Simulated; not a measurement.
Gas-phase electronic energies from the program, PBE0-D4/def2-TZVP geometries. CCSD(T)/CBS is the MP2 limit (def2-TZVPP, def2-QZVPP) plus CCSD(T) − MP2 in def2-TZVPP, frozen cores. This one scheme is used for every species. Functionals use def2-TZVPP. Scalar relativity is left out up to krypton.

Consider the ligand exchange at a Zn–S bond: `C[S][ZnH]` + CH₃NH₂ → `C[NH][ZnH]` + CH₃SH.

```json
{"species": "`C[S][ZnH]`", "RPA@PBE/def2-TZVPP energy (Eh)": "-2216.76779"}
{"species": "CH₃NH₂", "RPA@PBE/def2-TZVPP energy (Eh)": "-95.91371"}
{"species": "`C[NH][ZnH]`", "RPA@PBE/def2-TZVPP energy (Eh)": "-1874.29442"}
{"species": "CH₃SH", "RPA@PBE/def2-TZVPP energy (Eh)": "-438.36377"}
```

Question: Work out ΔE.

Answer: ΔE = (-1874.29442) + (-438.36377) − (-2216.76779) − (-95.91371) = 0.02331 Eh = +61.2 kJ/mol. CCSD(T)/CBS gives +73.1 kJ/mol.

Largest T1 diagnostic among the species: 0.015.

From r2SCAN to r2SCAN0 (25 % exact exchange), in def2-TZVPP and without D4, ΔE moves by +4.1 kJ/mol. In def2-TZVPP, CCSD(T) changes the Hartree–Fock value by −16.8 kJ/mol (the triples alone add −1.0 kJ/mol) and MP2 by −17.7 kJ/mol.

Wall times of runs on species here (6 to 8 atoms): PBE0-D4/def2-TZVPP single point (4 runs), 0.35 to 1.6 s each; PBE0-D4/def2-TZVP vibrational analysis (4 runs), 7.5 to 59 s each. They ran on 2 to 4 threads of various Arm Neoverse and Intel Xeon processors (where recorded). Some hosts were shared, and the program was a development build.
